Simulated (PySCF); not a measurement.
## Input and output

[Yb(CN)2]+ (singlet in the valence; each metal's 4f electrons, 13 of them, lie in its core potential, out of spins and levels). PySCF 2.14.0, RKS PBE, Yb lcecp-1-SVP with ECP59, C def2-SVP, N def2-SVP; non-relativistic Hamiltonian with scalar-relativistic core potentials where named; density fitting; no spin-orbit coupling. Purpose: level PBE.

```python
mol = gto.M(atom='''
Yb    -0.00000    -0.00000    -0.54198
C      1.82210    -0.00000     0.69986
N      2.82817    -0.00000     1.29268
C     -1.82210     0.00000     0.69986
N     -2.82817     0.00000     1.29268''',
    basis={'Yb': 'lcecp-1-SVP', 'C': 'def2-SVP', 'N': 'def2-SVP'},
    ecp={'Yb': 'lcecp-1-SVP'},
    charge=1, spin=0)
mf = dft.RKS(mol, xc='PBE')
mf.grids.atom_grid = (75, 302)  # f atoms: unpruned, at least (60, 302)
mf = mf.density_fit()  # fitting sets: Yb AutoAux, C def2-universal-JKFIT, N def2-universal-JKFIT
mf.conv_tol = 1e-08; mf.max_cycle = 55
mf.kernel(dm0)  # dm0: converged density of the relaxed state
mf.nuc_grad_method().kernel()
```

Run from Python with OMP_NUM_THREADS=2; the lines above give its settings. Where DIIS fails, smearing, a level shift and second-order steps follow.
It took 3.8 s on 2 threads of Arm Neoverse V2, on a shared host, from an already converged density.

Problem. Where do the frontier levels lie, over both spins?

Solution. HOMO -12.66 eV, LUMO -9.67 eV. The 4f levels lie in the core potential and are missing.

Problem. What does the SCF print?

Solution. 
```
init E= -224.449550796705
cycle= 1 E= -224.450172386135  delta_E= -0.000622  |g|= 0.0842  |ddm|= 0.363
cycle= 2 E= -224.42542271889  delta_E= 0.0247  |g|= 0.31  |ddm|= 0.407
cycle= 3 E= -224.452024156746  delta_E= -0.0266  |g|= 0.0567  |ddm|= 0.235
cycle= 4 E= -224.453081449484  delta_E= -0.00106  |g|= 0.0116  |ddm|= 0.0849
...
cycle= 7 E= -224.453120425582  delta_E= -1.64e-08  |g|= 5.31e-05  |ddm|= 0.00023
cycle= 8 E= -224.453120426219  delta_E= -6.37e-10  |g|= 3.4e-05  |ddm|= 6.24e-05
Extra cycle  E= -224.453120422265  delta_E= 3.95e-09  |g|= 0.000133  |ddm|= 0.000109
converged SCF energy = -224.453120422265
```

Problem. What are the Mulliken charges and spins?

Solution. 
```
atom  charge (e)  spin (e)
 Yb1       1.397     0.000
  C2      -0.273     0.000
  N3       0.074     0.000
  C4      -0.273     0.000
  N5       0.075     0.000
```
The spin of the 4f electrons in the core isn't counted.

Problem. What forces act on the atoms (eV/Å)?

Solution. 
```
Yb   0.00  0.00 -0.12
C   -1.48  0.00 -0.80
N    1.47  0.00  0.86
C    1.48  0.00 -0.80
N   -1.47  0.00  0.86
```
Forces carry noise of the integration grid, about 0.01 to 0.03 eV/Å.

The geometry was relaxed with PBE0 (Yb lcecp-1-SVP with ECP59, C def2-SVP, N def2-SVP).

An lcecp potential fixes the number of 4f electrons, so in runs with it no electron can move into or out of that shell.
